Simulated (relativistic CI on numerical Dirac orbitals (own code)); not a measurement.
# Inner-shell lines of Fm⁸¹⁺

These numbers are calculated, not measured: Dirac-Coulomb-Breit CI, separate exchange-only KLI orbitals for each configuration, model QED (radiative potential, 1s self-energy scaled to tabulated hydrogen-like ionisation energies), unscaled Slater integrals (own radial code, finite nucleus).

CI space (outside the closed core 1s2 2s2 3s2 3p6): 2p6 3d, 2p5 3d2, 2p5 3d 4s, 2p5 3d 4d. Levels of other configurations are missing.

The table holds the strongest lines. The upper levels have an inner-shell vacancy. Auger decay, open to those above the ionisation limit, is not computed, and radiative decays to configurations outside the model are missing too. Absolute energies can be off by a few tenths of a per cent, so close lines can change order. LS names give the leading component, which can be well under half, for lower levels too. Brackets number the levels in order of energy.

```tsv
E (eV)	Upper	Lower	A (s⁻¹)	gA (s⁻¹)
17038.7	2p5 3d2 2F°_7/2 [26]	2p6 3d 2D_5/2 [2]	1.30e+15	1.04e+16
17068.0	2p5 3d2 2F°_7/2 [28]	2p6 3d 2D_5/2 [2]	3.22e+15	2.57e+16
17074.8	2p5 3d2 2D°_3/2 [20]	2p6 3d 2D_3/2 [1]	8.23e+15	3.29e+16
17083.6	2p5 3d2 2F°_5/2 [21]	2p6 3d 2D_3/2 [1]	8.58e+15	5.15e+16
17085.8	2p5 3d2 2P°_1/2 [22]	2p6 3d 2D_3/2 [1]	9.12e+15	1.82e+16
17091.1	2p5 3d2 2D°_5/2 [30]	2p6 3d 2D_5/2 [2]	1.05e+16	6.32e+16
17096.1	2p5 3d2 2P°_3/2 [31]	2p6 3d 2D_5/2 [2]	7.10e+15	2.84e+16
22020.4	2p5 3d 4d 2F°_5/2 [73]	2p6 3d 2D_3/2 [1]	2.32e+15	1.39e+16
22020.8	2p5 3d 4d 2P°_3/2 [100]	2p6 3d 2D_5/2 [2]	2.44e+15	9.76e+15
22023.0	2p5 3d 4d 2D°_5/2 [102]	2p6 3d 2D_5/2 [2]	1.40e+15	8.39e+15
22036.5	2p5 3d 4d 2F°_7/2 [104]	2p6 3d 2D_5/2 [2]	1.24e+15	9.94e+15
22563.7	2p5 3d2 4G°_5/2 [109]	2p6 3d 2D_3/2 [1]	1.57e+15	9.40e+15
22595.6	2p5 3d2 2D°_3/2 [110]	2p6 3d 2D_3/2 [1]	9.38e+15	3.75e+16
22597.8	2p5 3d2 2D°_5/2 [117]	2p6 3d 2D_5/2 [2]	5.59e+15	3.35e+16
22607.1	2p5 3d2 2F°_7/2 [118]	2p6 3d 2D_5/2 [2]	6.04e+15	4.83e+16
22612.0	2p5 3d2 2P°_3/2 [119]	2p6 3d 2D_5/2 [2]	6.06e+15	2.43e+16
22615.0	2p5 3d2 2P°_1/2 [111]	2p6 3d 2D_3/2 [1]	4.68e+15	9.36e+15
27756.6	2p5 3d 4d 2D°_5/2 [153]	2p6 3d 2D_5/2 [2]	1.94e+15	1.17e+16
27759.7	2p5 3d 4d 2F°_7/2 [154]	2p6 3d 2D_5/2 [2]	2.15e+15	1.72e+16
27763.9	2p5 3d 4d 2P°_3/2 [155]	2p6 3d 2D_5/2 [2]	2.04e+15	8.18e+15
```

The run behind this took 0.3 s of wall time on one thread (processor not recorded).
